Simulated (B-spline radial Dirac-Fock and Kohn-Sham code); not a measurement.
## Internal conversion coefficients of Rn at 249 keV

Z = 86 (radon), transition energy 249 keV. Model: a Dirac-Hartree-Slater potential of the neutral atom with a Latter tail (no hole, which puts coefficients of high multipoles low close above an edge), finite nucleus with surface currents. Program: an atomic code on a B-spline grid. Subshells that would emit electrons below 1 keV are left out.

Input file task.json (cfg lists n, l and occupation; rrms is the nuclear radius in fm):

```json
{"items": [{
  "Z": 86,
  "q": 0,
  "cfg": [[1, 0, 2], [2, 0, 2], [2, 1, 6], [3, 0, 2], [3, 1, 6], [3, 2, 10], [4, 0, 2], [4, 1, 6], [4, 2, 10], [4, 3, 14], [5, 0, 2], [5, 1, 6], [5, 2, 10], [6, 0, 2], [6, 1, 6]],
  "A": 222,
  "rrms": 5.6915,
  "do": "conversion",
  "gamma": [249.0],
  "edges": {"K": 98404.0, "L1": 18049.0, "L2": 17337.0, "L3": 14619.0, "M1": 4482.0, "M2": 4159.0, "M3": 3538.0, "M4": 3022.0, "M5": 2892.0, "N1": 1097.0, "N2": 929.0, "N3": 768.0, "N4": 567.0, "N5": 541.0, "N6": 238.0, "N7": 238.0, "O1": 214.0, "O2": 164.0, "O3": 127.0}
}]}
```

Run with: `python xray2_run.py task.json out`

```csv
subshell,electron energy (keV),E2,E5,M3,M4,M5
K,150.60,0.103,1.94,7.68,19.8,51.3
L1,230.95,0.0168,3.71,2.87,12.2,52.1
L2,231.66,0.0619,42.1,0.597,3.28,17.2
L3,234.38,0.0304,13.1,1.34,13.4,105
M1,244.52,0.00414,1.20,0.760,3.45,15.9
M2,244.84,0.0163,12.5,0.168,0.961,5.25
M3,245.46,0.00841,3.83,0.398,4.19,34.7
M4,245.98,0.000107,1.16,0.00706,0.0988,1.05
M5,246.11,6.14e-05,0.609,0.00215,0.0949,1.75
N1,247.90,0.00112,0.346,0.208,0.961,4.49
N2,248.07,0.00431,3.39,0.0452,0.260,1.44
N3,248.23,0.00221,1.02,0.106,1.13,9.52
N4,248.43,3.11e-05,0.346,0.00209,0.0294,0.316
N5,248.46,1.75e-05,0.180,0.000631,0.0282,0.526
N6,248.76,6.53e-08,0.000550,1.46e-06,6.50e-05,0.00156
N7,248.76,7.46e-08,0.000524,1.71e-07,1.10e-05,0.000810
total,,0.251,86.6,14.3,60.5,305
```

Q: For a pure M3 transition, what fraction of decays emits a photon?

A: 1/(1 + α) = 0.0655 with the total α = 14.3; the total includes the outer subshells that are not listed.

Values without a named source are computed, but for edge energies of neutral atoms, which are taken from tables.
